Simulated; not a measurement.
```yaml
crystal:
  periodic: [false, false, false]
  atoms:
    - {symbol: O, position_ang: [-1.432443, 0.932909, 0.064459]}
    - {symbol: Si, position_ang: [0.192594, 0.770679, 0.110349]}
    - {symbol: C, position_ang: [0.590404, -1.056550, -0.130957]}
    - {symbol: S, position_ang: [-0.602878, -2.124364, -0.330948]}
    - {symbol: H, position_ang: [-1.880093, 0.086160, -0.073023]}
    - {symbol: H, position_ang: [0.749661, 1.204105, 1.417973]}
    - {symbol: H, position_ang: [0.850806, 1.542755, -0.975316]}
    - {symbol: H, position_ang: [1.624049, -1.412793, -0.138234]}
basis:
  gaussian: {orbitals: "6-31++G**", final_grid: {core_spheres: 20, valence_spheres: 16, degree: 47}}
total_charge: -1
magnetization: {spin_polarized: true, initial_magnetization: 1}
hamiltonian: {xc: {name: HF}}
correlation: {active_space: {window: {electrons: 3, orbitals: 2}}}
accuracy: high
output: {forces: true}
```

```sh
$ dft run in.yaml --threads 2 --pin off --events-out ev --progress --plain --max-ram 4352MiB
```

Output, abridged:

```
Error: invalid value for `correlation.active_space`: it starts from restricted Hartree–Fock orbitals; set hamiltonian.xc: hf without magnetization.spin_polarized
```
